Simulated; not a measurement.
The numbers below are computed, except where a source is named.
All-electron atom: Ds in [Rn] 5f14 6d9 7s1 (a chosen configuration; the ground configuration is not known). Level of theory: Dirac Kohn-Sham, PBE, spin-unpolarised, spherical densities, finite nucleus; open shells are shared between the two j in proportion to 2j + 1; Fermi nuclear charge, rms radius 6.05 fm (estimated from 0.836 A^(1/3) + 0.57 fm) (a radial shooting solver on a logarithmic mesh with Libxc functionals).

Normalised radial functions P(r) = r R(r) (large component), r in bohr:

```
   r/bohr * 6p1/2, o 5f5/2, + 7s1/2 (the largest magnitude, 1.26, reaches the edge; | marks zero, & curves that meet)
 0.001371                             o&
 0.001873                             o&
 0.002559                             o+*
 0.003496                             o+*
 0.004776                             o+ *
 0.006524                             o+  *
 0.008913                             &   *
  0.01218                             &    *
  0.01664                            +o    *
  0.02273                           + o    *
   0.0313                           + |o*
  0.04276                           * +o
  0.05841                       *     |+ o
   0.0798                      *      |  +  o
    0.109                            *|+         o
   0.1489                           + |       *      o
   0.2035                          +  |        *    o
    0.278                          *  |+   o
   0.3798               *  o          |    +
   0.5188    o                   *    |+
   0.7088  o                   +      |               *
   0.9683          o             +    |                        *
    1.333                    o        |    +            *
    1.822                          o  |      *      +
    2.489                            o| *            +
      3.4                             &         +
    4.645                             &    +
    6.346                             & +
    8.669                             &
```

6p1/2: eigenvalue -81.804 eV, 4 radial nodes at r = 0.0371, 0.113, 0.260, 0.562 bohr, <r> = 1.05 bohr, 90 % of the charge inside 1.50 bohr. 5f5/2: eigenvalue -57.916 eV, 1 radial node at r = 0.308 bohr, <r> = 0.745 bohr, 90 % of the charge inside 1.13 bohr. 7s1/2: eigenvalue -8.028 eV, 6 radial nodes at r = 0.0106, 0.0464, 0.121, 0.261, 0.531, 1.16 bohr, <r> = 2.66 bohr, 90 % of the charge inside 3.93 bohr.

Cost: the run behind this needed 0.19 s on one thread of AMD EPYC 7R43. The host was shared with other jobs.
